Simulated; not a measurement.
Species: Hg XIII. Configuration: [Xe] 4f13 5f1 (not the ground configuration).

Calculated with a radial shooting solver on a logarithmic mesh with Libxc functionals: non-relativistic Kohn-Sham, LDA (Slater exchange, VWN5 correlation), spin-polarised, spherical densities, point nucleus; open shells are filled with parallel spins first (spin-orbit coupling, left out, can overturn this in heavy ions); relativity is left out, which matters for an element this heavy.

Energy parts (hartree):
total: -18355.0485
kinetic: 18349.3866
electron-nucleus: -43110.9520
Hartree: 6737.1759
exchange-correlation: -330.6589

Orbitals (lengths in bohr, moments of r in powers of bohr; r(90%) holds 90 % of the orbital's charge):
orbital  occ.  eigenvalue (hartree)  r(90%)      <r>
1s down     1             -2764.130  0.0336  0.01893
1s up       1             -2764.130  0.0336  0.01893
2s up       1             -470.4409   0.122  0.07969
2s down     1             -470.4375   0.122  0.07969
2p up       3             -453.0100   0.109  0.06731
2p down     3             -453.0080   0.109  0.06731
3s up       1             -117.6948   0.293   0.2009
3s down     1             -117.6512   0.293   0.2009
3p up       3             -109.4287   0.285   0.1913
3p down     3             -109.3888   0.284   0.1912
3d up       5             -93.96361   0.258   0.1669
3d down     5             -93.93425   0.258   0.1668
4s up       1             -32.05603   0.627   0.4393
4s down     1             -32.00701   0.627   0.4394
4p up       3             -28.46298   0.639   0.4422
4p down     3             -28.41421   0.639   0.4423
4d up       5             -21.83615   0.663   0.4469
4d down     5             -21.78715   0.664   0.4471
4f up       7             -12.90125   0.719   0.4563
4f down     6             -12.84861   0.720   0.4568
5s up       1             -11.28540    1.30   0.9252
5s down     1             -11.24538    1.30   0.9244
5p up       3              -9.98502    1.37   0.9700
5p down     3              -9.94327    1.37   0.9689
5d up       0              -7.74499    1.55    1.082
5d down     0              -7.69894    1.54    1.080
6s up       0              -5.63081    2.34    1.696
6s down     0              -5.57655    2.35    1.700
5f up       1              -5.19723    1.96    1.345
5f down     0              -5.14404    1.96    1.344
6p up       0              -5.10413    2.48    1.792
6p down     0              -5.05278    2.49    1.798
6f up       0              -3.13086    3.45    2.443
6f down     0              -3.10518    3.48    2.466

The highest occupied level is 5f up at -141.42 eV. The configuration is held as typed, so some empty levels lie below it. The spin density at the nucleus is -1.493 e/bohr^3 (1s 0.003, 2s -0.344, 3s -1.473, 4s 0.897, 5s -0.575). The electron density at the nucleus is 3.671e+05 e/bohr^3. Spin moment in Bohr magnetons: 2.

The calculation behind this took 0.23 s on one thread of Arm Neoverse V2. The host was shared with other jobs, which can slow a run.
